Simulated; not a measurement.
The numbers below are computed, except where a source is named.
Q: The mean radii <r> (bohr) of the occupied orbitals of an atom or ion are listed with their occupations. Code: a radial shooting solver on a logarithmic mesh with Libxc functionals. Model: scalar-relativistic Kohn-Sham, revPBE, spin-unpolarised, spherical densities, finite nucleus; Fermi nuclear charge, rms radius of each element as measured or else 0.836 A^(1/3) + 0.57 fm.

| orbital | occ. | <r> |
|---|---|---|
| 1s | 2 | 0.008801 |
| 2s | 2 | 0.03707 |
| 2p | 6 | 0.03876 |
| 3s | 2 | 0.09760 |
| 3p | 6 | 0.1092 |
| 3d | 10 | 0.1015 |
| 4s | 2 | 0.2081 |
| 4p | 6 | 0.2385 |
| 4d | 10 | 0.2469 |
| 4f | 14 | 0.2330 |
| 5s | 2 | 0.4069 |
| 5p | 6 | 0.4780 |
| 5d | 10 | 0.5352 |
| 6s | 2 | 0.8026 |
| 5f | 14 | 0.6110 |
| 6p | 6 | 1.000 |
| 6d | 10 | 1.299 |
| 7s | 2 | 1.792 |
| 7p | 6 | 2.694 |

Name the element and its charge.

A: Z = 118, oganesson, charge 0: Og in [Rn] 5f14 6d10 7s2 7p6. The 1s radius gives Z: for a bare nucleus <r> = (2 gamma + 1)/(2Z) with gamma = sqrt(1 - (Z/c)^2), 0.008546 bohr for Z = 118, and screening makes it slightly larger (0.008801 here). The occupations add up to 118, and the charge is Z minus that.

Cost: the run behind this took 0.19 s of wall time on one thread (processor not recorded).
